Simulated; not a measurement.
Isoelectronic series with 84 electrons, each ion in its NIST ground configuration. All-electron calculation, scalar-relativistic Kohn-Sham, SCAN, spin-unpolarised, spherical densities, finite nucleus; meta-GGA in the generalised Kohn-Sham scheme; Fermi nuclear charge, rms radius of each element as measured or else 0.836 A^(1/3) + 0.57 fm. Program: a radial shooting solver on a logarithmic mesh with Libxc functionals. Total energies (hartree) and mean radii <r> (bohr):

ion    configuration  E (hartree)      6s      5d      5p      5s
Po          [Hg] 6p4  -22188.8490   2.067   1.174  0.9209  0.8112
At+         [Hg] 6p4  -22863.0600   1.934   1.120  0.8949  0.7903
Rn2+        [Hg] 6p4  -23549.8125   1.819   1.072  0.8702  0.7704
Fr3+        [Hg] 6p4  -24249.9856   1.720   1.029  0.8468  0.7511
Ra4+        [Hg] 6p4  -24963.3145   1.633  0.9899  0.8245  0.7327
Ac5+        [Hg] 6p4  -25690.2568   1.557  0.9544  0.8033  0.7150
Th6+        [Hg] 6p4  -26430.1603   1.488  0.9219  0.7831  0.6980
Pa7+        [Hg] 6p4  -27184.4808   1.427  0.8920  0.7639  0.6816
U8+         [Hg] 6p4  -27951.6793   1.371  0.8643  0.7455  0.6659
Np9+    [Hg] 5f1 6p3  -28733.7753   1.325  0.8419  0.7295  0.6515
Pu10+   [Hg] 5f2 6p2  -29529.0649   1.288  0.8215  0.7143  0.6378
Am11+   [Hg] 5f2 6p2  -30339.8937   1.244  0.7988  0.6984  0.6238
Cm12+   [Hg] 5f2 6p2  -31166.0489   1.203  0.7775  0.6832  0.6103
Bk13+   [Hg] 5f2 6p2  -32006.6135   1.165  0.7574  0.6685  0.5973
Cf14+   [Hg] 5f3 6p1  -32862.4845   1.134  0.7413  0.6561  0.5857
Es15+       [Hg] 5f4  -33734.2530   1.105  0.7259  0.6442  0.5745
Fm16+       [Hg] 5f4  -34621.1421   1.073  0.7087  0.6312  0.5627
Md17+       [Hg] 5f4  -35524.2227   1.043  0.6923  0.6187  0.5513
No18+       [Hg] 5f4  -36443.5451   1.014  0.6768  0.6067  0.5403
Lr19+       [Hg] 5f4  -37378.9013  0.9874  0.6620  0.5951  0.5296

Time and hardware: 20 timed runs behind this needed 0.14 to 0.17 s of wall time each (median 0.15 s), on one thread (processor not recorded).
